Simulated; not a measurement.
The xenon ion Xe+, 53 electrons, occupied as [Kr] 4d10 5s1 5p6 (not the ground configuration). Calculated with a radial shooting solver on a logarithmic mesh with Libxc functionals: non-relativistic Kohn-Sham, PBE, spin-polarised, spherical densities, point nucleus; open shells are filled with parallel spins first (spin-orbit coupling, left out, can overturn this in heavy ions); relativity is left out, which matters for an element this heavy.

Local quantities along the radius. ELF = 1/(1 + alpha^2) is the electron localisation function; alpha = (tau - tau_W)/tau_unif compares the Pauli kinetic energy density with that of the uniform gas (summed over spins); 4 pi r^2 rho is in e/bohr.

r (bohr)	ELF	alpha	4 pi r^2 rho
0.002178	0.999	0.02385	5.242
0.002905	0.999	0.02652	8.621
0.003844	0.999	0.03041	13.64
0.005127	0.999	0.03669	21.13
0.006784	0.998	0.04679	30.96
0.009048	0.996	0.06522	43.22
0.01197	0.990	0.09989	55.48
0.01597	0.970	0.1767	65.08
0.02113	0.889	0.3525	68.08
0.02818	0.627	0.7717	64.32
0.03728	0.350	1.362	60.17
0.04973	0.368	1.310	65.38
0.06579	0.617	0.7884	80.43
0.08775	0.740	0.5924	89.57
0.1161	0.577	0.8560	78.99
0.1549	0.337	1.403	65.96
0.2049	0.538	0.9263	72.25
0.2733	0.757	0.5666	72.36
0.3616	0.547	0.9100	44.63
0.4823	0.194	2.041	25.36
0.6381	0.668	0.7055	29.44
0.8511	0.754	0.5717	24.65
1.126	0.395	1.237	11.70
1.502	0.259	1.689	5.891
1.987	0.697	0.6589	4.506
2.651	0.766	0.5528	2.380
3.507	0.482	1.037	0.6761
4.678	0.080	3.387	0.08858
6.189	0.003	19.35	0.004930

On this mesh the ELF has minima near r = 0.043, 0.15, 0.48, 1.3 bohr, which separate the shells, and maxima near 0.088 (0.74), 0.27 (0.76), 0.74 (0.78), 2.3 (0.78).

Timing: the run behind this took 0.16 s on one thread (processor not recorded).
